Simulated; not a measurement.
Reaction (redistribution): `BSBS` + `CB(N)Cl` → `BSBC` + `NB(S)Cl`

Calculated with an electronic-structure code (gas phase, PBE0-D4/def2-TZVP geometries, no zero-point term in ΔE). CCSD(T)/CBS adds triple-zeta CCSD(T) − MP2 to the extrapolated MP2 energy (def2 sets, frozen cores). This one scheme is used for every species. Functionals use def2-TZVPP. Each species was taken in one conformer, which may not be the lowest.

`BSBS`:

```xyz
8

B    -0.103   -0.078   -1.933
S     0.753   -0.883   -0.591
B     0.099   -0.023    0.868
S     0.707   -0.529    2.463
H    -0.882    0.796   -1.720
H     0.150   -0.463   -3.032
H    -0.705    0.845    0.754
H    -0.018    0.335    3.191
```

`CB(N)Cl`:

Z-matrix (Å, degrees):
```
C
B 1 1.563
H 1 1.094 2 110.4
H 1 1.093 2 113.2 3 -121.5
H 1 1.094 2 110.4 3 117.0
N 2 1.389 1 124.0 3 121.5
Cl 2 1.786 1 119.1 3 -58.5
H 6 1.005 2 123.0 1 180.0
H 6 1.005 2 122.4 1 0.0
```

`BSBC`:

```xyz
10

B    -0.585   -1.710    1.622
S    -0.678   -1.198   -0.090
B     0.197    0.392   -0.112
C     0.344    1.195   -1.433
H    -0.030   -1.027    2.424
H    -1.098   -2.747    1.909
H     0.646    0.787    0.922
H    -0.114    2.184   -1.302
H    -0.088    0.725   -2.318
H     1.404    1.399   -1.622
```

`NB(S)Cl`:

Z-matrix (Å, degrees):
```
N
B 1 1.391
H 1 1.005 2 121.6
H 1 1.004 2 123.8 3 180.0
S 2 1.813 1 125.3 3 -180.0
Cl 2 1.772 1 118.9 3 0.0
H 5 1.344 2 97.0 1 0.0
```

```tsv
level	ΔE (kJ/mol)
BLYP-D4	30.6
r2SCAN-D4	30.6
PBE0-D4	29.9
BHLYP-D4	27.6
HF/def2-SVP	25.1
MP2/def2-SVP	32.4
SCS-MP2/def2-TZVPP	29.2
MP2/def2-QZVPP	29.3
```

(1) What does CCSD(T)/CBS give? (Best estimate.)

Largest T1 diagnostic among the species: 0.015.

Results:

(1) Computed: +29.5 kJ/mol. The listed levels differ from it by 1.1, 1.1, 0.4, -1.9, -4.4, 2.9, -0.3, -0.2 kJ/mol.

In def2-TZVPP, CCSD(T) changes the Hartree–Fock value by +6.5 kJ/mol (the triples alone add +1.3 kJ/mol) and MP2 changes it by +5.9 kJ/mol. At CCSD(T), def2-SVP lies +4.7 kJ/mol from the extrapolated value and def2-TZVPP +1.2 kJ/mol.

CCSD(T)/CBS has its own doubt, a few kJ/mol and more with outer-core shells, so smaller differences from it don't rank the levels.

Wall-clock times of runs on species here (7 to 10 atoms): BLYP-D4/def2-TZVPP single point (4 runs), 1.3 to 1.9 s each on 2 threads; BHLYP-D4/def2-TZVPP single point (4 runs), 1.7 to 2.8 s each on 2 threads; r2SCAN-D4/def2-TZVPP single point (4 runs), 2.5 to 3.8 s each on 2 threads; MP2/def2-QZVPP single point (2 runs), 14 to 15 s each on 2 threads; CCSD(T)/def2-QZVPP single point (2 runs), 16 to 24 s each on one NVIDIA H100 GPU, with 2 threads; PBE0-D4/def2-TZVP vibrational analysis (4 runs), 61 to 91 s each on 2 threads. They ran on various AMD EPYC and Intel Xeon processors (where recorded). Some hosts and some GPUs were shared with other jobs. The program was a development build.
